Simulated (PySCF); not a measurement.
Geometries of 2 isomers of C4H3NO3, from PySCF 2.14.0, PBE0-D3(BJ)/def2-SVP geometry optimisation, gas phase. One conformer each, no zero-point energy, no frequencies.

Problem. Which isomer lies lower at this level?
A.
```xyz
11
angstrom
O      2.546   -0.979   -0.753
N      2.026   -0.059   -0.167
O      2.592    0.877    0.360
C      0.598   -0.051   -0.072
C     -0.243    0.837    0.535
C     -1.547    0.320    0.300
C     -1.373   -0.827   -0.426
O     -0.069   -1.054   -0.653
H      0.058    1.731    1.073
H     -2.495    0.742    0.627
H     -2.063   -1.559   -0.837
```
B.
```xyz
11
angstrom
O      1.928   -0.950   -1.147
C      1.685    0.210   -1.283
O      0.681    0.872   -0.685
C     -0.161    0.211    0.156
C     -1.243    0.846    0.821
N     -1.894   -0.007    1.564
O     -1.266   -1.201    1.409
C     -0.231   -1.089    0.573
H      2.247    0.923   -1.918
H     -1.551    1.889    0.770
H      0.352   -1.980    0.369
```

Solution. B. That is `O=COc1cnoc1`, 35.5 kcal/mol below the other.

```csv
SMILES,atoms numbered as above,E (Eh),relative (kcal/mol),relative (kJ/mol),dipole (D)
O=COc1cnoc1,[O:1]=[CH:2][O:3][c:4]1[cH:5][n:6][o:7][cH:8]1,-433.79588,0.0,0.0,2.93
O=[N+]([O-])c1ccco1,[O:1]=[N+:2]([O-:3])[c:4]1[cH:5][cH:6][cH:7][o:8]1,-433.73924,35.5,148.7,4.86
```

Run times: of two timed runs behind this (PBE0-D3(BJ)/def2-SVP geometry optimisation; inputs of 11 atoms), the shorter took 55 s of wall time and the longer 68 s, on one thread of Arm Neoverse V2 (where recorded). Some hosts were shared, so the times are rough.
